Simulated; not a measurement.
Reactions of `CCS[SiH2]C`.

Gas-phase electronic energies from the program, PBE0-D4/def2-TZVP geometries. CCSD(T)/CBS is the MP2 limit (def2-TZVPP, def2-QZVPP) plus CCSD(T) − MP2 in def2-TZVPP, frozen cores. This one scheme is used for every species. DFT in def2-TZVPP. B3LYP here is the variant with VWN-RPA as its local correlation; programs differ in this. Each species was taken in one conformer, which may not be the lowest.

| reaction | ωB97X-V (kJ/mol) | MP2/CBS(def2) (kJ/mol) | B3LYP-D4 (kJ/mol) | PBE-D4 (kJ/mol) |
| --- | --- | --- | --- | --- |
| `CCS[SiH2]C` + NH₃ → `C[SiH2]N` + `CCS` | 12 | 19 | 13 | 23 |
| `CCS[SiH2]C` → `CCS` + `C[SiH]` | 302 | 318 | 288 | 295 |
| `CCS[SiH2]C` + `[NH2][AlH2]` → `C[SiH2][NH][AlH2]` + `CCS` | 2 | 6 | 3 | 12 |
| `CCS[SiH2]C` + `OB(O)S` → `C[SiH2]SB(O)O` + `CCS` | -13 | -12 | -11 | -10 |
| `CCS[SiH2]C` + `S[SiH](Cl)Cl` → `C[SiH2]S[SiH](Cl)Cl` + `CCS` | -14 | -16 | -15 | -14 |
| `CCS[SiH2]C` + HCl → `CCS[SiH2]Cl` + CH₄ | -106 | -111 | -109 | -105 |
| `CCS[SiH2]C` + `C[SiH](S)Cl` → `C[SiH2]S[SiH](C)Cl` + `CCS` | -12 | -15 | -13 | -12 |
| `CCS[SiH2]C` → `CCSC` + `[SiH2]` | 348 | 365 | 335 | 344 |
| `CCS[SiH2]C` + `FC1BN1` → `CN1BC1F` + `CCS[SiH3]` | 54 | 59 | 53 | 54 |
| `CCS[SiH2]C` + H–F → `C[SiH2]SCF` + CH₄ | 26 | 52 | 24 | 26 |

Task: Give the CCSD(T)/CBS values in the same order. (An estimate is asked.)

Result: the program gave: 15, 295, 3, -12, -14, -105, -13, 341, 57, 42 kJ/mol.

Largest T1 diagnostic: 0.014, for `[SiH2]`.

Wall-clock times of runs on species here (2 to 15 atoms): PBE-D4/def2-TZVPP single point (23 runs), 0.2 to 9 s each on 2 to 4 threads, plus one NVIDIA H100 GPU for 4 of the runs; PBE0-D4/def2-TZVP vibrational analysis (16 runs), 0.9 s to 9.2 min each on 2 to 4 threads. They ran on various AMD EPYC, Arm Neoverse and Intel Xeon processors (where recorded). Some hosts and some GPUs were shared, so the times are rough. The program was a development build.
